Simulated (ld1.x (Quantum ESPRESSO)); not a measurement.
Cutoff test, C, ultrasoft

ld1.x (Quantum ESPRESSO) 7.5 input, shortened:

```
&input
   title='C', zed=6., rel=0, dft='BLYP', iswitch=3,
   config='[He] 2s1.5 2p2.5 3d-2'
 /
 &inputp
   pseudotype=3, tm=.true., lloc=-1, rcloc=1.55,
   nlcc=.true., new_core_ps=.true., rcore=1.10,
   which_augfun='PSQ', rmatch_augfun=0.75
 /
6
2S  1  0   1.50   0.00  0.95  1.30  0.0
2S  1  0   0.00   0.05  0.95  1.30  0.0
2P  2  1   2.50   0.00  2.25  2.70  0.0
2P  2  1   0.00   4.70  2.25  2.70  0.0
3D  3  2  -2.00  -0.05  1.80  2.35  0.0
3D  3  2  -2.00   2.45  1.80  2.35  0.0
 &test
   configts(1)='2s1.5 2p2.5'
 /
```

The pseudo-atom Hamiltonian at the reference potential is diagonalised in spherical Bessel functions j_l(qr) that vanish at 20 bohr, with q² up to the cutoff. All-electron valence levels (Ry): 2s -1.0160, 2p -0.4006.

Question: How do the lowest levels (Ry) of each channel move with the cutoff, and are there ghosts?

Answer:

| cutoff (Ry) | s #1 | s #2 | p #1 | p #2 | d #1 | f #1 | Σ f·Δε (mRy) |
| --- | --- | --- | --- | --- | --- | --- | --- |
| 8 | -1.0142 | -0.0232 | -0.3945 | 0.0246 | 0.0667 | 0.1139 | 18.0 |
| 10 | -1.0157 | -0.0232 | -0.4000 | 0.0246 | 0.0667 | 0.1139 | 2.0 |
| 12 | -1.0159 | -0.0232 | -0.4004 | 0.0246 | 0.0667 | 0.1139 | 0.6 |
| 15 | -1.0159 | -0.0232 | -0.4005 | 0.0245 | 0.0667 | 0.1139 | 0.5 |
| 18 | -1.0159 | -0.0232 | -0.4005 | 0.0244 | 0.0667 | 0.1139 | 0.3 |
| 400 | -1.0161 | -0.0232 | -0.4006 | 0.0244 | 0.0667 | 0.1139 | 0.0 |

Result: no extra level below or beside the all-electron valence levels (s, p, d, f tested); 10 mRy is reached at 10 Ry and 1 mRy at 12 Ry.

Run time: the run behind this took 1.3 s (wall time) on one thread (processor not recorded).
